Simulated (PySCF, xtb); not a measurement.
In(H)2(F)(OH2) (FH₄InO), SMILES O.[InH2][F] (of its parts, which are bonded in the computed structure), neutral, multiplicity 1.

GFN2-xTB (xtb) at its own geometry gives an orbital gap of 5.40 eV and a dipole moment of 3.28 D.

Coordinates come from a B3LYP-D3(BJ)/def2-SVP optimisation. The def2 effective core potentials stand for the cores of In; spin–orbit coupling is left out.

Task: What does PySCF with ωB97X/def2-TZVPD give? (The exact figures need the calculation; the answer reports its results.)

Result: gap 11.64 eV (levels -10.91 and 0.73 eV), dipole 2.65 D.
